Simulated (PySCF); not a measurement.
Compound: C4H3F3S (charge -1 and doublet state).
Z-matrix (Å and degrees, GFN2-xTB geometry), rows numbered from 1:
```
F 
C   1  1.3485
F   2  1.3565  1  109.57
C   2  1.3460  1  123.99  3  -178.60
F   4  1.3709  2  116.51  1   172.07
C   4  1.4930  2  127.52  1   -18.33
C   6  1.4928  4  103.97  2   -96.91
S   7  1.6753  6  122.52  4    97.35
H   6  1.0899  4  109.57  2    21.46
H   6  1.0979  4  109.93  2   142.69
H   7  1.0831  6  117.12  4   -67.84
```

The hyperfine couplings belong to this conformer and change with its torsions.

As a line formula: `FC(F)=C(F)C[CH][S-]` [radical] (charge -1).

The calculation used PySCF, UKS B3LYP, pcH-1 on C F H S, non-relativistic, mean-field spin-orbit, GIAO. Whether the extra electron is bound in the gas phase wasn't checked; a finite basis holds it in any case. Couplings are sensitive to structure, and on GFN2-xTB geometries they can be far from those on DFT ones, by a factor of two or more for some ions and for spin on atoms past the first row. The frame is twisted about the C2–C4 bond at this geometry (dihedral F3–C2–C4–F5 = -6°); couplings at other torsion angles weren't computed. Stability of the SCF solution: not tested.

The largest Mulliken spin populations are on C7 (+0.57), S8 (+0.35) and C2 (+0.10). The angles at C7 add up to 358.4°, so it is nearly planar; its axial dipolar tensor and the negative coupling of its proton fit spin in a p orbital normal to that plane.

**Question.** List the C–H protons on four-coordinate carbons next to a three-coordinate spin centre, with their couplings and θ (C–H bond against the normal to the plane of the centre's neighbours, projected along the bond that joins the two).

**Answer.** 
| β H | on | centre | θ (°) | cos²θ | a (G) |
| --- | --- | --- | --- | --- | --- |
| H9 | C6 | C7 | 76 | 0.05 | +4.96 |
| H10 | C6 | C7 | 47 | 0.46 | +12.30 |

Couplings in gauss use g_iso = 2.0090.

On one thread of an Arm Neoverse V2, no GPU, shared host with 64 logical CPUs at a one-minute load of 28, this took 65 s wall (grids of density and orbitals included) and 0.92 GiB of memory at its peak.
